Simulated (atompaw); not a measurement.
## PBEsol PAW (atompaw) dataset for einsteinium (Es), scalar-relativistic all-electron reference.

atompaw 4.2.0.5 was run on this input:

```
Es 99
GGA-PBESOL scalarrelativistic loggrid 2001 logderivrange -7 5 301
7 7 6 5 0 0
7 1 0
6 2 1
5 3 10
0 0 0
c
c
c
c
c
v
v
c
c
c
c
v
v
c
c
c
v
c
c
2
3.00 2.60 2.75 1.60
n
n
y
3.2
n
custom rrkj vanderbiltortho besselshape
3 -0.5 vpsmatchnc
1.85
3.00
2.70
3.00
3.00
3.00
PWSCFOUT
UPFDX 0.0125d0 UPFXMIN -7.d0 UPFZMESH 99.d0
END
```

Command:

```bash
atompaw < Es.input > Es.log
```

Output (summary file):

```
[... start of the log left out ...]
   Valence                  :    -1124.66964927072218

 PAW parameters:
       lmax =            2
         rc =    3.0203821445748957
        irc =         1531
   rc_shape =    2.6090273205662000
    rc_vloc =    2.7586769848514741
    rc_core =    1.6015199381075718
   Vloc: VPS match (norm-conservation) with l= 3;e=  -5.0000E-01
   Projector type: RRKJ pseudization + Vanderbilt ortho.
   Bessel compensation charge shape zeroed at   2.6090E+00

 Number of basis functions     6
 No.   n  nodes  l      Energy         Cp coeff         Occ
  1    6    5    0   -0.4576802E+01 -0.6866445E-02  0.2000000E+01
  2    7    6    0   -0.3534865E+00 -0.8349511E-01  0.2000000E+01
  3    6    4    1   -0.2035337E+01 -0.4831644E-01  0.6000000E+01
  4    7    5    1   -0.7846380E-01 -0.8591820E-01  0.0000000E+00
  5    6    3    2   -0.1270741E+00 -0.3652268E-01  0.1000000E+01
  6  999    4    2    0.3200000E+01 -0.8344626E-01  0.0000000E+00

 Eigenvalues of overlap operator (in the basis of projectors):
    1       -5.27745059E-01
    2       -2.36572371E-02
    3        2.83936842E+00
    4        2.66822576E+01
    5        4.54436034E+01
    6        5.22777448E+01

The overlap operator has at least one negative eigenvalue!
It might be not positive definite...
Program is stopping.
This probably means that your projectors are too similar
or that your PAW basis is incomplete.
Advice: try to change your input parameters (f.i. : reference energies).
```

The run stopped because the overlap operator built from these waves and projectors is not positive definite.

The run took about 22 s on one core of a shared server CPU.
